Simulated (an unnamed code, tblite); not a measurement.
Cost and result up the ladder for Ga₁₀As₉H₂₆⁻, a nanocrystal cut from wurtzite GaAs (hydrogen-capped) (45 atoms). The state is a singlet with charge -1. Geometry: PBE-D4/def2-SVP.

```xyz
45

Ga    3.578    2.076   -1.628
As    2.908    0.504   -3.542
Ga    2.805    2.412    2.222
As    0.607    3.402    2.941
As    2.073    1.238    0.142
Ga   -0.297    1.595   -0.440
Ga    1.135   -1.236   -3.304
As   -0.765    0.043   -2.380
Ga   -1.390    2.003    3.561
As   -1.793    0.860    1.377
Ga   -4.161    1.319    0.844
Ga   -2.589   -1.601   -2.113
As   -4.449   -0.217   -1.191
Ga    2.592   -1.111    0.555
As    1.811   -2.546   -1.330
As    0.908   -1.660    2.332
Ga   -1.556   -1.516    1.882
Ga    0.191   -4.369   -0.739
As   -1.763   -2.896   -0.187
H     3.160    3.513   -2.151
H     5.087    1.682   -1.341
H     2.544    1.278   -4.810
H     4.121   -0.211   -4.141
H     3.803    3.593    1.865
H     3.155    1.352    3.354
H     0.167    4.388    1.863
H     0.854    4.448    4.033
H    -0.597    3.075   -0.927
H     0.850   -2.039   -4.637
H    -1.224    0.921   -3.546
H    -2.600    2.970    3.909
H    -0.834    0.963    4.628
H    -4.380    2.775    0.257
H    -5.132    0.682    1.923
H    -2.985   -2.417   -3.410
H    -5.022    0.538   -2.393
H    -5.637   -1.166   -1.024
H     4.061   -1.484    1.013
H     3.076   -3.273   -1.791
H     1.181   -0.696    3.480
H     1.267   -2.956    3.058
H    -2.400   -2.115    3.079
H    -0.139   -5.224   -2.032
H     0.690   -5.039    0.614
H    -2.911   -3.858    0.124
```

The unnamed code on 11 threads of AMD EPYC 7R13 on a shared host and a whole NVIDIA H100 80GB HBM3; xTB runs through tblite. Times are rough, summed over both states, and most runs start from the orbitals of an earlier one. PBE0-D4/def2-TZVP serves as the yardstick here, not as an exact answer. The other state is a doublet.

The xTB rows come from tblite. B3LYP takes the VWN-RPA correlation. Single mean-field runs in def2-TZVP are fitted with def2-universal-jkfit. HOMO above LUMO, or a gap near zero within one spin, warns that the state may not be the lowest or that an electron is smeared out.

Raw xTB energies of ions are shifted by several eV.

```tsv
level	functions	wall time
GFN1-xTB	223	–
GFN2-xTB	197	–
PBE-D4/def2-TZVP	1068	19 s
B3LYP-D4/def2-TZVP	1068	40 s
PBE0-D4/def2-TZVP (with forces)	1068	45 s
```

Problem. Estimate what each level gives for the vertical IE (eV).

Solution. 
| level | vertical IE (eV) | difference from PBE0-D4/def2-TZVP (eV) | remarks |
| --- | --- | --- | --- |
| GFN1-xTB | 9.20 | 4.12 | – |
| GFN2-xTB | 9.38 | 4.30 | – |
| PBE-D4/def2-TZVP | 4.66 | -0.42 | gap within one spin near zero (doublet) |
| B3LYP-D4/def2-TZVP | 5.07 | -0.02 | – |
| PBE0-D4/def2-TZVP (with forces) | 5.08 | 0.00 | – |
